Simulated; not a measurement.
H3FSi2, SMILES `F[Si][SiH3]` (charge 0, multiplicity 3).

Cartesian coordinates (Å):
```xyz
6

F      2.6468     0.4301     0.2819
Si     1.5496    -0.6230    -0.2552
Si    -0.6943    -0.0165    -0.0277
H     -1.4053    -1.1832    -0.6083
H     -1.0173     1.2209    -0.7874
H     -1.0794     0.1717     1.3967
```
Charge 0, spin multiplicity 3.

Give the CASSCF energy and the corrected energy for frozen-core fic-MRCISD+Q@CASSCF(2e,2o)/cc-pVTZ // PBE0-D3(BJ)/def2-TZVP.


```
Property                        Value
-----------------------  ------------
CASSCF energy            -679.0928 Ha
corrected energy         -679.5840 Ha
weight of the reference         0.887
```
